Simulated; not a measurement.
Calculated with an electronic-structure code (gas phase, PBE0-D4/def2-TZVP geometries, no zero-point term in ΔE). CCSD(T)/CBS is the MP2 limit (def2-TZVPP, def2-QZVPP) plus CCSD(T) − MP2 in def2-TZVPP, frozen cores. This one scheme is used for every species. DFT in def2-TZVPP. B3LYP here is the variant with VWN-RPA as its local correlation; programs differ in this. For Ga outer-core shells are correlated without core-valence functions, which leaves a few kJ/mol of doubt a bond. Scalar relativity is left out up to krypton. One conformer a species, not always the lowest.

Consider the ligand exchange at a Ga–O bond: `[OH][GaH][Cl]` + `NCN` → `NC[NH][GaH][Cl]` + H₂O.

```json
{"level": "PBE-D4", "ΔE (kcal/mol)": "2.9", "difference from CCSD(T)/CBS": "1.3"}
{"level": "r2SCAN-D4", "ΔE (kcal/mol)": "3.7", "difference from CCSD(T)/CBS": "2.1"}
{"level": "ωB97M-V", "ΔE (kcal/mol)": "3.6", "difference from CCSD(T)/CBS": "2.0"}
{"level": "B2PLYP", "ΔE (kcal/mol)": "4.1", "difference from CCSD(T)/CBS": "2.5"}
{"level": "PBE", "ΔE (kcal/mol)": "4.1", "difference from CCSD(T)/CBS": "2.5"}
{"level": "r2SCAN", "ΔE (kcal/mol)": "4.1", "difference from CCSD(T)/CBS": "2.5"}
{"level": "PBE0", "ΔE (kcal/mol)": "3.7", "difference from CCSD(T)/CBS": "2.1"}
{"level": "B3LYP", "ΔE (kcal/mol)": "4.9", "difference from CCSD(T)/CBS": "3.3"}
{"level": "MP2/def2-TZVPP", "ΔE (kcal/mol)": "2.1", "difference from CCSD(T)/CBS": "0.5"}
{"level": "CCSD/def2-TZVPP", "ΔE (kcal/mol)": "3.0", "difference from CCSD(T)/CBS": "1.4"}
{"level": "CCSD(T)/def2-TZVPP", "ΔE (kcal/mol)": "2.6", "difference from CCSD(T)/CBS": "1.0"}
{"level": "HF/def2-QZVPP", "ΔE (kcal/mol)": "6.0", "difference from CCSD(T)/CBS": "4.4"}
{"level": "MP2/def2-QZVPP", "ΔE (kcal/mol)": "1.6", "difference from CCSD(T)/CBS": "0.0"}
{"level": "HF/CBS(def2)", "ΔE (kcal/mol)": "6.0", "difference from CCSD(T)/CBS": "4.4"}
{"level": "MP2/CBS(def2)", "ΔE (kcal/mol)": "1.1", "difference from CCSD(T)/CBS": "-0.5"}
{"level": "CCSD/CBS(def2)", "ΔE (kcal/mol)": "2.0", "difference from CCSD(T)/CBS": "0.4"}
{"level": "CCSD(T)/CBS", "ΔE (kcal/mol)": "1.6", "difference from CCSD(T)/CBS": "0"}
```

Largest T1 diagnostic among the species: 0.013.

In def2-TZVPP, CCSD(T) changes the Hartree–Fock value by −3.5 kcal/mol (the triples alone add −0.4 kcal/mol) and MP2 changes it by −3.9 kcal/mol. The D4 term adds −1.9 kcal/mol with B3LYP and −1.1 kcal/mol with PBE0; it sums over pairs of atoms, weighted by their polarisabilities, and B3LYP, whose exchange is more repulsive, gets the larger term.

CCSD(T)/CBS has its own doubt, a few kJ/mol and more with outer-core shells, so smaller differences from it don't rank the levels.

Wall times of runs on species here (3 to 11 atoms): CCSD(T)/def2-QZVPP single point, 1.4 s on 2 threads; PBE0-D4/def2-TZVPP single point (4 runs), 0.2 to 3.4 s each on 2 to 4 threads; B97M-V/def2-TZVPP single point (3 runs), 0.55 to 7.5 s each on 2 threads; wB97M-V/def2-TZVPP single point (4 runs), 0.55 to 12 s each on 2 to 4 threads; MP2/def2-QZVPP single point (3 runs), 9 to 24 s each on 2 to 4 threads; PBE0-D4/def2-TZVP vibrational analysis (3 runs), 0.8 to 65 s each on 2 threads. They ran on Arm Neoverse V1 or Arm Neoverse V2 (where recorded). Some hosts were shared, and the program was a development build.
